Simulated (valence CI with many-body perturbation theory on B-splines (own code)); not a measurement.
Forbidden lines of Md51+

Method: valence CI with perturbative core correlation (CI+MBPT): four valence electrons over a frozen Dirac-Fock core [Kr] 4d10, a basis of 7 s, 7 p, 7 d, 7 f, 4 g, 2 h functions for each j, with the one-electron correlation potential Σ1 (screened to all orders), the two-electron term Σ2, the three-electron term Σ3, Breit, model QED; selected single and double excitations, second order for the rest, scaled by the run's own slope (own B-spline code, finite nucleus).

No measured spectrum was set against this ion. As an estimate, large intervals hold to a few tenths of a per cent, small ones and those within an open d or f shell to about a per cent. The list stops below the first excitations out of the core.

Lines 51 to 100 of 120 in falling wavelength, among levels below 2309700 cm⁻¹, chosen from the decays that carry over 1 % of a level's rate. Wavelengths and rates use the calculated energies. Weak lines are less certain than strong ones. Lines between different terms over intervals too small for the method are left out, as are lines whose strength nearly cancels. Branching is blank where the lifetime is uncertain.

Levels are named by their leading jj configuration (3d3/2^4 stands for four electrons in 3d with j = 3/2), which in mixed levels can hold well under half, so a name can repeat and another be missing. Letters in brackets count levels of one name in rising energy.

| λ vac (Å) | Upper | Lower | Type | A (s⁻¹) | Branch % |
| --- | --- | --- | --- | --- | --- |
| 586.7 | (4f5/2^2 4f7/2^2) J=3 [a] | (4f5/2^3 4f7/2) J=2 [b] | M1 | 1.31e+04 | 5.7 |
| 585.6 | (4f5/2^2 4f7/2^2) J=4 [a] | (4f5/2^3 4f7/2) J=3 [b] | M1 | 4.56e+03 | 1.4 |
| 584.4 | (4f5/2^2 4f7/2^2) J=8 [a] | (4f5/2^3 4f7/2) J=8 | M1 | 9.66e+04 | 68.2 |
| 583.6 | (4f5/2^3 4f7/2) J=3 [c] | (4f5/2^3 4f7/2) J=4 [a] | M1 | 4.59e+02 | 3.6 |
| 583.4 | (4f5/2^3 4f7/2) J=4 [c] | (4f5/2^3 4f7/2) J=5 [a] | M1 | 3.47e+02 | 1.4 |
| 577.5 | (4f5/2^3 4f7/2) J=2 [a] | (4f5/2^4) J=2 | M1 | 7.00e+04 | 99.9 |
| 577.2 | (4f5/2^2 4f7/2^2) J=7 [a] | (4f5/2^3 4f7/2) J=6 [a] | M1 | 9.84e+04 | 61.6 |
| 575.0 | (4f5/2^2 4f7/2^2) J=4 [b] | (4f5/2^3 4f7/2) J=5 [b] | M1 | 1.28e+04 | 8.8 |
| 566.3 | (4f5/2^2 4f7/2^2) J=8 [a] | (4f5/2^3 4f7/2) J=7 | M1 | 4.49e+04 | 31.8 |
| 565.4 | (4f5/2^3 4f7/2) J=6 [b] | (4f5/2^3 4f7/2) J=5 [a] | M1 | 6.83e+03 | 75.8 |
| 558.7 | (4f5/2^2 4f7/2^2) J=2 [a] | (4f5/2^3 4f7/2) J=3 [b] | M1 | 5.03e+04 | 19.9 |
| 556.1 | (4f5/2^3 4f7/2) J=3 [b] | (4f5/2^4) J=2 | M1 | 1.57e+05 | 94.2 |
| 554.7 | (4f5/2^2 4f7/2^2) J=1 [a] | (4f5/2^3 4f7/2) J=2 [b] | M1 | 8.18e+04 |  |
| 552.8 | (4f5/2^2 4f7/2^2) J=4 [a] | (4f5/2^3 4f7/2) J=3 [a] | M1 | 6.92e+04 | 21.9 |
| 549.9 | (4f5/2^2 4f7/2^2) J=5 [b] | (4f5/2^3 4f7/2) J=5 [b] | M1 | 5.91e+04 | 52.3 |
| 548.8 | (4f5/2^2 4f7/2^2) J=3 [a] | (4f5/2^3 4f7/2) J=3 [b] | M1 | 5.71e+03 | 2.5 |
| 544.1 | (4f5/2^2 4f7/2^2) J=6 [b] | (4f5/2^3 4f7/2) J=5 [b] | M1 | 4.34e+04 | 47.2 |
| 543.4 | (4f5/2^2 4f7/2^2) J=2 [b] | (4f5/2^3 4f7/2) J=2 [b] | M1 | 1.24e+05 | 60.8 |
| 529.5 | (4f5/2^2 4f7/2^2) J=3 [a] | (4f5/2^3 4f7/2) J=2 [a] | M1 | 1.30e+05 | 56.2 |
| 528.7 | (4f5/2^2 4f7/2^2) J=2 [a] | (4f5/2^3 4f7/2) J=3 [a] | M1 | 4.67e+04 | 18.5 |
| 522.0 | (4f5/2^3 4f7/2) J=2 [b] | (4f5/2^4) J=2 | M1 | 2.63e+04 | 99.1 |
| 519.9 | (4f5/2^2 4f7/2^2) J=3 [a] | (4f5/2^3 4f7/2) J=3 [a] | M1 | 7.13e+04 | 31.0 |
| 515.6 | (4f5/2^2 4f7/2^2) J=4 [c] | (4f5/2^3 4f7/2) J=5 [b] | M1 | 2.69e+03 | 1.2 |
| 514.5 | (4f5/2^2 4f7/2^2) J=6 [a] | (4f5/2^3 4f7/2) J=5 [a] | M1 | 2.72e+05 | 91.0 |
| 513.2 | (4f5/2^3 4f7/2) J=4 [a] | (4f5/2^4) J=4 | M1 | 1.31e+05 | 99.8 |
| 511.6 | (4f5/2^2 4f7/2^2) J=5 [a] | (4f5/2^3 4f7/2) J=6 [a] | M1 | 8.39e+03 | 3.6 |
| 510.8 | (4f5/2^2 4f7/2^2) J=2 [b] | (4f5/2^3 4f7/2) J=3 [b] | M1 | 1.99e+04 | 9.8 |
| 504.6 | (4f5/2^3 4f7/2) J=5 [c] | (4f5/2^3 4f7/2) J=5 [a] | M1 | 2.60e+03 | 15.0 |
| 494.0 | (4f5/2^2 4f7/2^2) J=2 [b] | (4f5/2^3 4f7/2) J=2 [a] | M1 | 5.84e+04 | 28.7 |
| 491.8 | (4f5/2^2 4f7/2^2) J=2 [a] | (4f5/2^3 4f7/2) J=1 [a] | M1 | 1.54e+05 | 60.7 |
| 490.4 | (4f5/2^2 4f7/2^2) J=2 [c] | (4f5/2^3 4f7/2) J=2 [b] | M1 | 1.69e+04 | 7.0 |
| 488.4 | (4f5/2^2 4f7/2^2) J=9 | (4f5/2^3 4f7/2) J=8 | M1 | 1.07e+05 | 99.8 |
| 486.7 | (4f5/2^2 4f7/2^2) J=4 [b] | (4f5/2^3 4f7/2) J=3 [b] | M1 | 4.71e+04 | 32.4 |
| 483.2 | (4f5/2^2 4f7/2^2) J=4 [a] | (4f5/2^3 4f7/2) J=4 [a] | M1 | 1.81e+05 | 57.2 |
| 474.5 | (4f5/2^2 4f7/2^2) J=5 [a] | (4f5/2^3 4f7/2) J=4 [a] | M1 | 1.45e+05 | 62.5 |
| 466.5 | (4f5/2^2 4f7/2^2) J=8 [b] | (4f5/2^3 4f7/2) J=7 | M1 | 5.29e+04 | 97.4 |
| 466.3 | (4f5/2^2 4f7/2^2) J=3 [b] | (4f5/2^3 4f7/2) J=2 [b] | M1 | 2.03e+04 | 19.9 |
| 463.8 | (4f5/2^2 4f7/2^2) J=4 [b] | (4f5/2^3 4f7/2) J=3 [a] | M1 | 4.38e+04 | 30.1 |
| 463.6 | (4f5/2^2 4f7/2^2) J=2 [c] | (4f5/2^3 4f7/2) J=3 [b] | M1 | 4.88e+04 | 20.3 |
| 462.1 | (4f5/2^2 4f7/2^2) J=1 [a] | (4f5/2^3 4f7/2) J=1 [a] | M1 | 8.52e+04 |  |
| 457.9 | (4f5/2^2 4f7/2^2) J=3 [a] | (4f5/2^3 4f7/2) J=4 [a] | M1 | 9.44e+03 | 4.1 |
| 452.7 | (4f5/2^3 4f7/2) J=3 [a] | (4f5/2^4) J=4 | M1 | 4.68e+04 | 86.8 |
| 449.8 | (4f5/2^2 4f7/2^2) J=2 [c] | (4f5/2^3 4f7/2) J=2 [a] | M1 | 7.39e+04 | 30.7 |
| 443.5 | (4f5/2^2 4f7/2^2) J=4 [c] | (4f5/2^3 4f7/2) J=3 [b] | M1 | 1.82e+05 | 79.5 |
| 442.8 | (4f5/2^2 4f7/2^2) J=2 [c] | (4f5/2^3 4f7/2) J=3 [a] | M1 | 6.85e+04 | 28.5 |
| 442.1 | (4f5/2^2 4f7/2^2) J=3 [b] | (4f5/2^3 4f7/2) J=3 [b] | M1 | 1.79e+04 | 17.5 |
| 438.9 | (4f5/2^2 4f7/2^2) J=6 [b] | (4f5/2^3 4f7/2) J=7 | M1 | 1.98e+03 | 2.1 |
| 432.9 | (4f5/2^3 4f7/2) J=3 [b] | (4f5/2^4) J=4 | M1 | 9.48e+03 | 5.7 |
| 429.5 | (4f5/2^2 4f7/2^2) J=3 [b] | (4f5/2^3 4f7/2) J=2 [a] | M1 | 2.26e+04 | 22.2 |
| 426.8 | (4f5/2^2 4f7/2^2) J=5 [b] | (4f5/2^3 4f7/2) J=6 [a] | M1 | 4.31e+04 | 38.2 |

Time and hardware: the run behind this took 2.2 min of wall time on one thread of Intel Xeon at 2.3 GHz. The host was shared with other jobs, which can slow a run.
